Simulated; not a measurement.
All-electron atom: Bk- in [Rn] 5f10 7s2.

Method: scalar-relativistic Kohn-Sham, LDA (Slater exchange, VWN5 correlation), spin-unpolarised, spherical densities, point nucleus; hard spherical wall at 1.5 bohr; computed with a radial shooting solver on a logarithmic mesh with Libxc functionals.

Energy parts (hartree):
| part | energy |
|---|---|
| total | -31957.6520 |
| kinetic | 39066.6901 |
| electron-nucleus | -83104.2333 |
| Hartree | 12600.9208 |
| exchange-correlation | -521.0296 |

Orbitals (lengths in bohr, moments of r in powers of bohr; <r^-3> diverges for s and p1/2):
orbital  occ.  eigenvalue (hartree)  <1/r>  <r^-3>
1s          2             -4851.103  136.0       -
2s          2             -918.1879  32.05       -
2p          6             -745.0291  25.85   59700
3s          2             -228.8514  11.73       -
3p          6             -181.4621  10.01   14770
3d         10             -143.8622  9.227    1558
4s          2             -53.73701  5.116       -
4p          6             -38.39364  4.418    3950
4d         10             -24.15675  3.979   381.3
4f         14              -9.40404  3.626   86.06
5s          2              -6.73415  2.266       -
5p          6              -2.17098  1.914   892.3
5d         10               2.40105  1.639   73.85
5f         10               7.08903  1.420   14.40
6s          2               6.11816  1.494       -
6p          6               8.97683  1.540   731.6
6d          0              12.58488  1.618   94.80
6f          0              16.81003  1.679   27.28
7s          2              21.36812  1.793       -
7p          0              25.14671  1.802    1119

The highest occupied level is 7s at 581.46 eV. The configuration is held as typed, so some empty levels lie below it. The pressure on the wall is 305000 GPa. The density falls to 0.001 e/bohr^3 at r = 1.49 bohr.

Cost: the calculation behind this took 0.16 s of wall time on one thread (processor not recorded).
